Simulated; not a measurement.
`BCCS` + NH₃ → `NCCS` + BH₃  (substitution at a C–B bond)

Gas-phase electronic energies from the program, PBE0-D4/def2-TZVP geometries. CCSD(T)/CBS adds triple-zeta CCSD(T) − MP2 to the extrapolated MP2 energy (def2 sets, frozen cores). This one scheme is used for every species. DFT in def2-TZVPP. HSE06 is defined as in plane-wave codes. Each species was taken in one conformer, which may not be the lowest.

Task: Is it downhill or uphill in electronic energy at CCSD(T)/CBS, and by how much? (Estimate.)

Result: the program gave: Uphill: ΔE = +76.5 kJ/mol.

Task: What do these levels give: PBE-D4, ωB97X-V, ωB97M-V, PBE-QIDH, r2SCAN0, HSE06, LC-ωPBE, RPA@PBE/def2-TZVPP, CCSD/def2-SVP, CCSD(T)/def2-SVP, MP2/def2-TZVPP, HF/def2-QZVPP? (An estimate is asked.)

Result: Computed: PBE-D4 80.5, ωB97X-V 72.4, ωB97M-V 76.6, PBE-QIDH 76.6, r2SCAN0 79.4, HSE06 79.6, LC-ωPBE 77.8, RPA@PBE/def2-TZVPP 65.9, CCSD/def2-SVP 62.2, CCSD(T)/def2-SVP 62.2, MP2/def2-TZVPP 75.2, HF/def2-QZVPP 66.3 kJ/mol.

Task: What do rigid-rotor, harmonic-oscillator terms from PBE0-D4/def2-TZVP frequencies (298.15 K, 1 bar) make of the CCSD(T)/CBS value? (Estimate.)

Result: the program gave: ΔZPE = +0.9 kJ/mol, ΔH = +75.3 kJ/mol, ΔS = -22 J/(mol·K), ΔG = +81.9 kJ/mol.

Largest T1 diagnostic among the species: 0.010.

From BLYP to BHLYP (50 % exact exchange), in def2-TZVPP and without D4, ΔE moves by −5.0 kJ/mol. In def2-TZVPP, CCSD(T) changes the Hartree–Fock value by +7.5 kJ/mol (the triples alone add +0.4 kJ/mol) and MP2 changes it by +9.5 kJ/mol.

Wall times of runs on species here (4 to 11 atoms): PBE0-D4/def2-TZVPP single point (4 runs), 0.45 to 4.6 s each; wB97X-V/def2-TZVPP single point (4 runs), 1.3 to 13 s each; CCSD(T)/def2-QZVPP single point (2 runs), 4.6 to 10 s each; CCSD(T)/def2-TZVPP single point (4 runs), 0.85 s to 9.3 min each. They ran on 2 threads of various AMD EPYC and Arm Neoverse processors (where recorded). Some hosts were shared, and the program was a development build.
